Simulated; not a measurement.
A set of 12 reactions (redistribution), with CCSD(T)/CBS values in kJ/mol:

| reaction | ΔE |
| --- | --- |
| `[OH][Sc]([F])[F]` + `O=C[SiH](O)CO` → `[OH][Sc]([OH])[F]` + `O=C[SiH](O)CF` | 53.3 |
| `N[SiH2][SiH2]N` + `C[S][Zn][NH2]` → `CS[SiH2][SiH2]N` + `[NH2][Zn][NH2]` | 45.7 |
| `FC[SiH2][ZnH]` + `CC(F)[SiH3]` → `C[SiH2]CF` + `F[CH]([SiH3])[ZnH]` | 12.0 |
| `CBO[SiH2]F` + `[NH]1[AlH][SiH2]1` → `BO[SiH2]F` + `C[N]1[AlH][SiH2]1` | 88.1 |
| `C[SiH](Br)Br` + `BO[SiH2]B` → `BO[SiH](C)Br` + `B[SiH2]Br` | -12.7 |
| `[SiH3][SiH2][GeH2][SiH2][GeH3]` + `O[SiH2]S` → `S[SiH2][SiH2][GeH3]` + `[OH][GeH2][SiH2][SiH3]` | 110.3 |
| `[OH][SnH]([OH])[Br]` + `C[CH2][Mg][Cl]` → `[OH][SnH]([OH])[Cl]` + `C[CH2][Mg][Br]` | 5.3 |
| `B[SiH2][SiH2][SiH3]` + `FC#[C][GeH3]` → `[SiH3][SiH2][SiH2][GeH3]` + `BC#CF` | -76.4 |
| `C[O][GeH]([Cl])[O]C` + `[OH][GeH2][OH]` → `C[O][GeH]([OH])[Cl]` + `C[O][GeH2][OH]` | 3.8 |
| `FC[BH][SnH3]` + `C[SiH](O)I` → `FCBI` + `C[SiH](O)[SnH3]` | 5.7 |
| `[SiH3]OB(S)S` + `CB(Cl)O[SiH3]` → `SB(S)Cl` + `CB(O[SiH3])O[SiH3]` | 7.0 |
| `[SiH3][O][SnH3]` + `[F][Ge]([F])([F])[Cl]` → `Cl[SiH2][O][SnH3]` + `[F][GeH]([F])[F]` | -65.9 |

Computed with an electronic-structure code on PBE0-D4/def2-TZVP structures; ΔE is electronic, products minus reactants. CCSD(T)/CBS is the MP2 limit (def2-TZVPP, def2-QZVPP) plus CCSD(T) − MP2 in def2-TZVPP, frozen cores. Functionals use def2-TZVPP. def2 core potentials past Kr. For Br, Ge, I, Mg, Sc, Sn outer-core shells are correlated without core-valence functions, which leaves a few kJ/mol of doubt a bond. Scalar relativity is left out up to krypton. Each species was taken in one conformer, which may not be the lowest.

Question: Give the mean, mean absolute and largest difference (level minus CCSD(T)/CBS, kJ/mol) for: PBE-D4, PBE0-D4, ωB97X-V, ωB97M-V, PBE, r2SCAN, SCS-MP2/def2-TZVPP, CCSD(T)/def2-TZVPP, HF/def2-QZVPP, MP2/def2-QZVPP, SCS-MP2/def2-QZVPP, HF/CBS(def2), MP2/CBS(def2), CCSD/CBS(def2). (Best estimate.)

Answer: the program gave:
```
             level  mean  mean absolute  largest
            PBE-D4  -2.0            5.6    -12.5
           PBE0-D4  -0.4            3.7      9.0
           ωB97X-V   0.5            2.6     -6.6
           ωB97M-V   0.8            1.9      5.4
               PBE  -1.6            5.2    -15.5
            r2SCAN  -0.4            3.3     -9.3
SCS-MP2/def2-TZVPP   0.1            2.7      6.8
CCSD(T)/def2-TZVPP   0.4            2.6      7.6
     HF/def2-QZVPP   3.2            7.6     26.4
    MP2/def2-QZVPP  -0.2            2.0     -6.8
SCS-MP2/def2-QZVPP   0.0            1.7     -4.9
      HF/CBS(def2)   3.2            7.6     26.4
     MP2/CBS(def2)  -0.4            2.5     -6.7
    CCSD/CBS(def2)   0.7            1.2      3.7
```

The largest T1 diagnostic in the set is 0.017, for `[OH][Sc]([F])[F]` (customary mark 0.02).

CCSD(T)/CBS is a level of theory with its own doubt, and the functionals carry their triple-zeta basis error, so these figures describe this set and don't rank the functionals.

Wall-clock times of runs on species here (5 to 17 atoms): PBE-D4/def2-TZVPP single point (48 runs), 0.8 to 7 s each on 2 to 8 threads, plus one NVIDIA H100 GPU for 4 of the runs; wB97X-V/def2-TZVPP single point (48 runs), 2.1 to 19 s each on 2 to 8 threads, plus one NVIDIA H100 GPU for 4 of the runs; B97M-V/def2-TZVPP single point (35 runs), 2.3 to 17 s each on 2 to 8 threads, plus one NVIDIA H100 GPU for one of the runs; MP2/def2-QZVPP single point (44 runs), 5 to 72 s each on 2 to 8 threads, plus one NVIDIA H100 GPU for 6 of the runs; PBE0-D4/def2-TZVP relaxation (48 runs), 9 s to 3.4 min each on 2 to 8 threads, plus one NVIDIA H100 GPU for 6 of the runs; PBE0-D4/def2-TZVP vibrational analysis (34 runs), 27 s to 4.1 min each on 2 to 8 threads, plus one NVIDIA H100 GPU for one of the runs. They ran on various AMD EPYC, Arm Neoverse and Intel Xeon processors (where recorded). Some hosts and some GPUs were shared with other jobs. The program was a development build.
